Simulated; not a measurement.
Kinetic energies: the exact non-interacting value of the Kohn-Sham orbitals and orbital-free approximations, as 100 (|E| - |E exact|)/|E exact|, negative where the magnitude is too small. Species: Ho31+ [Kr]; Ca [Ar] 4s2. Method: non-relativistic Kohn-Sham, exchange-only PBE, spin-polarised, spherical densities, point nucleus; computed with a radial shooting solver on a logarithmic mesh with Libxc functionals. Every spin shell is full or empty, so the densities are truly spherical. Functionals are evaluated on that one density, not self-consistently.

functional         Ho31+       Ca
exact (hartree)  11562.9  676.576
Thomas-Fermi       -5.13    -6.95
von Weizsacker    -60.30   -43.34
TF + vW           +34.56   +49.71
TF + vW/9          -0.72    -0.65
TF + vW/5          +2.80    +4.38
LC94               +0.01    +0.08
APBEK              +0.05    +0.20
revAPBEK           +0.21    +0.51
Perdew 92          -0.72    -0.64
Thakkar            -0.68    -0.21
Pearson            -0.95    -1.41
LKT               +18.16   +27.91
PG1               +14.24   +22.41
DePristo-Kress     -0.17    +0.01
Ernzerhof          -0.45    -0.13

Timing: of two timed runs behind this, the shorter took 0.17 s of wall time and the longer 0.19 s, on one thread of Intel Xeon Platinum 8488C. The hosts were shared, so the times are rough.
